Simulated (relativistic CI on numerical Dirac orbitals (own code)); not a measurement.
**Sensitivity of the levels of Rg XCVIII to α and to the nuclear radius**

Calculated at this level of theory: Dirac-Coulomb-Breit CI, KLI orbitals optimised for each configuration, derivatives by finite differences, unscaled Slater integrals, QED left out (own radial code, finite nucleus).

Configuration list (outside the closed core [Ne]): 3s²3p², 3s²3p3d, 3s3p³, 3s²3d², 3p⁴, 3s3p²3d, 3p²3d², 3s3p3d². Levels of other configurations are missing.

With x = (α/α₀)² − 1 an excitation energy changes as ω = ω₀ + qx; K = 2q/ω₀ is the relative enhancement. Terms are leading LS components, so labels can repeat. The field-shift factor is F = δν/δ⟨r²⟩ for the transition from the lowest level.

Lowest level 3s²3p² ³P0.

```
       Level  ω₀ (cm⁻¹)   q (cm⁻¹)  F (GHz/fm²)
  3s²3p² ³P1   22866660  4.027e+07       -70600
  3s²3p² ¹D2   22970029  4.022e+07       -70800
  3s3p³ ³P°2   25664714  4.065e+07      -309000
3s²3p3d ³F°2   25880774  4.053e+07       -87900
  3s3p³ ¹P°1   25915362  4.062e+07      -230000
3s²3p3d ³D°1   26693026  4.078e+07      -168000
 3s3p²3d ³D1   28750554  4.098e+07      -327000
 3s3p²3d ³D2   28862802  4.101e+07      -327000
3s²3p3d ³P°2   30366225  4.509e+07       -69700
3s²3p3d ³F°3   30406922   4.51e+07       -68500
 3s3p²3d ³D3   33178173   4.55e+07      -326000
 3s3p²3d ³D2   33393022   4.56e+07      -327000
  3s²3p² ³P2   45988167  8.071e+07      -144000
```

At this charge energies of transitions that change n are usually good to better than 1 %, and those within a shell (Δn = 0) to a few per cent.

**Question.** Which transition from the lowest level has the largest |K|?

**Answer.** 3s²3p² ³P1 at 22866660 cm⁻¹, K = 3.52.
